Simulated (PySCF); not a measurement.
## How methods differ on the ionisation energy of Po⁴⁷⁺

Po⁴⁷⁺ [Kr] 4d1 (2D) → Po⁴⁸⁺ [Kr] (1S), as a difference of total energies. All numbers are calculated (PySCF 2.14, the non-relativistic Hamiltonian (point nucleus), in an uncontracted even-tempered set (17 s from 5.6 bohr⁻², ratio 2.5; 12 p from 7.3 bohr⁻², ratio 2.5; 8 d from 7.3 bohr⁻², ratio 2.5; 4 f from 30 bohr⁻², ratio 2.7; 3 g from 45 bohr⁻², ratio 2.7)). Correlated levels: outer shells: [Ar] 3d10 frozen; virtual orbitals above 40 to 60 times the deepest correlated orbital energy dropped. The calculations carry no spin-orbit coupling.

| method | ionisation energy (eV) |
| --- | --- |
| UHF | 2450.9 |
| MP2 (outer shells) | 2450.5 |
| SCS-MP2 (outer shells) | 2450.5 |
| CCSD (outer shells) | 2450.5 |
| CCSD(T) (outer shells) | 2450.5 |

The gap to the reference is mostly relativistic.

The reference lies between the lowest fine-structure levels, while these numbers refer to the centres of the terms.

For comparison: 2480 ± 4 eV (theoretical estimate listed by NIST; NIST Atomic Spectra Database, ionization energies).
